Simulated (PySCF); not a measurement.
Job file and geometry (Å, from GFN2-xTB) of an NMR shielding run on `C[SiH2][As]([SiH3])[SiH3]`, CH11AsSi3, GIAO PBE0/pcSseg-1 NMR shielding, non-relativistic, gas phase in PySCF; density fitting, a coarse starting grid and PySCF grid level 2 are the driver's defaults:

```
$ OMP_NUM_THREADS=1 python probes_run.py task.json out

{"job": {"kind": "nmr", "xc": "PBE0", "basis": "pcSseg-1"}, "charge": 0, "multiplicity": 1}
C     -2.594039    -0.722599     0.435976
Si    -1.317932     0.604905    -0.042293
As     0.542967     0.306372     1.327492
Si     1.361682    -1.629523     0.346212
Si     1.963237     1.808216     0.283369
H     -3.514502    -0.627715    -0.131135
H     -2.196647    -1.719106     0.258754
H     -2.845542    -0.650992     1.491595
H     -1.922737     1.932439     0.175145
H     -1.075942     0.495598    -1.495498
H      1.372132    -1.627570    -1.125949
H      0.560396    -2.790520     0.762555
H      2.741669    -1.885598     0.782461
H      3.337271     1.626127     0.772192
H      2.015940     1.702117    -1.183101
H      1.564450     3.186794     0.598298
```

Task: Write the output of this run.

Result: 
```
coarse grid: 58944 points
cycle   1  E = -3148.0987005100  dE = -8.645e-01  |g| = 7.248e-01  |ddm| = 3.633e+00
cycle   2  E = -3148.0964572854  dE =  2.243e-03  |g| = 5.463e-01  |ddm| = 5.958e-01
cycle   3  E = -3148.1341615265  dE = -3.770e-02  |g| = 1.129e-01  |ddm| = 4.353e-01
cycle   4  E = -3148.1371169778  dE = -2.955e-03  |g| = 2.356e-02  |ddm| = 1.305e-01
cycle   5  E = -3148.1372655991  dE = -1.486e-04  |g| = 3.383e-03  |ddm| = 2.988e-02
cycle   6  E = -3148.1372693866  dE = -3.788e-06  |g| = 1.202e-03  |ddm| = 6.579e-03
final grid: 119152 points
cycle   7  E = -3148.1372923468  dE =  7.234e-08  |g| = 1.326e-03  |ddm| = 3.734e-03
cycle   8  E = -3148.1372921754  dE =  1.714e-07  |g| = 1.506e-03  |ddm| = 3.751e-03
cycle   9  E = -3148.1372929282  dE = -7.527e-07  |g| = 5.612e-05  |ddm| = 2.020e-03
cycle  10  E = -3148.1372929291  dE = -9.481e-10  |g| = 1.402e-05  |ddm| = 9.337e-05
converged SCF energy = -3148.1372929291

GIAO shielding tensors (ppm)
atom      isotropic    diamagn.    paramagn.     s11        s22        s33       span
  0 C      190.971     253.777     -62.806    183.352    190.845    198.715     15.363
  1 Si     388.491     880.968    -492.477    345.934    380.335    439.204     93.271
  2 As    2169.844    2882.766    -712.923   2053.890   2198.754   2256.887    202.997
  3 Si     428.068     880.512    -452.443    384.051    419.650    480.503     96.452
  4 Si     430.715     879.879    -449.165    390.513    420.112    481.519     91.006
  5 H       31.302      28.899       2.402     26.080     27.397     40.428     14.348
  6 H       31.304      32.195      -0.891     25.541     31.265     37.107     11.567
  7 H       31.420      30.358       1.062     26.341     29.698     38.222     11.881
  8 H       27.141      29.991      -2.850     22.684     25.355     33.385     10.701
  9 H       27.191      30.354      -3.164     23.009     25.754     32.810      9.800
 10 H       27.622      29.571      -1.949     23.665     25.205     33.996     10.332
 11 H       27.523      29.625      -2.103     23.121     25.309     34.138     11.017
 12 H       27.542      29.245      -1.702     23.305     24.778     34.543     11.238
 13 H       27.585      28.762      -1.178     23.287     24.840     34.628     11.341
 14 H       27.651      28.892      -1.241     23.354     25.507     34.091     10.737
 15 H       27.566      28.817      -1.251     23.308     24.809     34.580     11.272
```

Relativistic effects, spin–orbit coupling among them, are left out; they matter for As and for the light atoms bonded to it.

Size and cost of the density-fitted run: 185 basis functions, 27 s wall time on 1 thread of an Arm Neoverse V1, shared host; peak memory 0.81 GiB.
